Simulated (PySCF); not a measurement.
**Pa (protactinium, neutral) across methods**

[Rn] 5f1 6d2 7s2, one real determinant (an excited configuration). All numbers are calculated (PySCF 2.14, scalar relativity by spin-free X2C-1e, in cc-pVDZ-X2C (9s8p6d4f1g, 100 functions)).

```json
{"method": "PBE", "E (hartree)": "-27210.83", "mean ε 7s α (eV)": "-4.736", "mean ε 7s β (eV)": "-4.011", "mean ε 6d α (eV)": "-3.784", "Σ⟨r²⟩ (bohr²)": "108.0", "⟨S²⟩": "3.753"}
{"method": "UHF", "E (hartree)": "-27202.96324", "mean ε 7s α (eV)": "-6.300", "mean ε 7s β (eV)": "-5.081", "mean ε 6d α (eV)": "-7.051", "Σ⟨r²⟩ (bohr²)": "111.7", "⟨S²⟩": "3.773"}
{"method": "LDA", "E (hartree)": "-27195.03", "mean ε 7s α (eV)": "-4.913", "mean ε 7s β (eV)": "-4.256", "mean ε 6d α (eV)": "-3.755", "Σ⟨r²⟩ (bohr²)": "107.7", "⟨S²⟩": "3.753"}
{"method": "r2SCAN", "E (hartree)": "-27210.28", "mean ε 7s α (eV)": "-4.811", "mean ε 7s β (eV)": "-4.003", "mean ε 6d α (eV)": "-4.129", "Σ⟨r²⟩ (bohr²)": "109.0", "⟨S²⟩": "3.764"}
```

Q: Estimate the same row for PBE0.

A: E (hartree) = -27210.26; mean ε 7s α (eV) = -5.277; mean ε 7s β (eV) = -4.508; mean ε 6d α (eV) = -4.699; Σ⟨r²⟩ (bohr²) = 108.0; ⟨S²⟩ = 3.755.

⟨L²⟩ = 24.05 against 42 for a pure I term, so this real determinant mixes terms. Spin-orbit coupling, absent here, splits the open shell strongly.
